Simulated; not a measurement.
Reaction (cleavage of the Si–Al bond): `C[SiH2][Al]([CH3])[OH]` + `BN[SiH3]` → `BN([SiH3])[SiH2]C` + `[CH3][AlH][OH]`

Program: an electronic-structure code. Geometries: PBE0-D4/def2-TZVP. ΔE: electronic, gas phase. CBS: MP2 limit from def2 TZ/QZ plus the TZ coupled-cluster correction, frozen cores. DFT in def2-TZVPP. B3LYP here is the variant with VWN-RPA as its local correlation; programs differ in this. HSE06 is defined as in plane-wave codes. One conformer a species, not always the lowest.

```csv
level,ΔE (kcal/mol),difference from CCSD(T)/CBS
revPBE-D4,-8.2,3.7
r2SCAN-D4,-10.2,1.7
HSE06-D4,-8.2,3.7
BHLYP-D4,-13.2,-1.3
PBE0,-7.1,4.8
B3LYP,-9.0,2.9
HSE06,-7.1,4.8
RPA@PBE/def2-TZVPP,-11.7,0.2
MP2/def2-SVP,-12.3,-0.4
HF/def2-QZVPP,-13.9,-2.0
CCSD(T)/CBS,-11.9,0
```

Largest T1 diagnostic among the species: 0.012.

The D4 term adds −2.3 kcal/mol with B3LYP and −1.2 kcal/mol with PBE0; it sums over pairs of atoms, weighted by their polarisabilities, and B3LYP, whose exchange is more repulsive, gets the larger term. At CCSD(T), def2-SVP lies +1.6 kcal/mol from the extrapolated value and def2-TZVPP +0.3 kcal/mol.

CCSD(T)/CBS has its own doubt, a few kJ/mol and more with outer-core shells, so smaller differences from it don't rank the levels.

Wall-clock times of runs on species here: PBE0-D4/def2-TZVP vibrational analysis (4 runs), 32 s to 4.7 min each. They ran on 2 to 4 threads of various AMD EPYC, Arm Neoverse and Intel Xeon processors (where recorded), plus one NVIDIA H100 GPU for one of the runs. Some shared hosts and GPUs; development build.
